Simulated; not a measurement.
Born–Oppenheimer molecular dynamics of FGe2H5 (8 atoms, charge 0, multiplicity 1). It starts at the highest image of a converged band, a first-order saddle point between two minima.

The calculation used an electronic-structure code, RKS B3LYP/def2-SVP.

```
ensemble                      : NVE (velocity Verlet)
time step                     : 0.5 fs
steps asked                   : 200
starting velocities drawn for : 100 K
seed                          : 6580
```

First frame:

```xyz
8
Properties=species:S:1:pos:R:3
Ge -0.392 -0.219 0.517
H 0.856 -0.236 1.454
H 0.680 0.906 -0.287
Ge -0.945 1.903 -0.717
H -2.474 1.800 -0.949
H -0.623 2.988 0.324
H -0.281 2.157 -2.084
F -0.130 -1.569 -0.597
```

What does the run give?

The run went to its last step.

```yaml
steps_done: 200
time_covered: 100 fs
mean_temperature_over_the_second_half: 1297 K
spread_of_the_potential_energy_over_the_second_half: 41.9 meV per atom
mean_potential_energy_of_the_second_half_above_the_start: -116.0 meV per atom
```

The conserved energy stayed within 0.069 meV per atom of its start (net change -0.042 meV per atom), so the integration is sound. The kinetic energy rose, since the run started high on the potential surface and went downhill. A run of 0.1 ps of so small a system gives no equilibrium averages. The orbitals stay closed-shell, which can raise the energy where a bond breaks towards radicals; this wasn't checked here.

What happens to the structure?

Between its relaxed ends the band would form H2–H3 and break Ge1–H2, Ge1–H3. These pairs go: H2–H3 2.09 → 2.32 Å, Ge1–H2 1.56 → 1.54 Å, Ge1–H3 1.75 → 1.63 Å. In the last frame they stand as before the step (other bonds may differ from the relaxed reactants and products). It ends as one piece, FGe2H5. Pairs count as bonded within 1.25 times the sum of covalent radii (0.12 Å more for H–H). Another seed would give other details.

How do temperature and energy run in time?


```tsv
time (fs)	T (K)	potential energy less start (eV)	conserved less start (meV/atom)
0	100	0.000	0.00
8	35	0.051	0.01
16	56	0.035	0.00
24	77	0.018	0.01
32	51	0.038	0.01
40	124	-0.019	0.01
48	460	-0.279	0.02
56	1355	-0.973	-0.01
64	2051	-1.514	-0.06
72	1637	-1.192	-0.04
80	1074	-0.756	0.02
88	1043	-0.732	-0.04
96	760	-0.512	0.02
```

Time of the run: 7.1 min on 2 threads of Arm Neoverse V2, with other jobs on the host, peak memory 0.24 GiB.
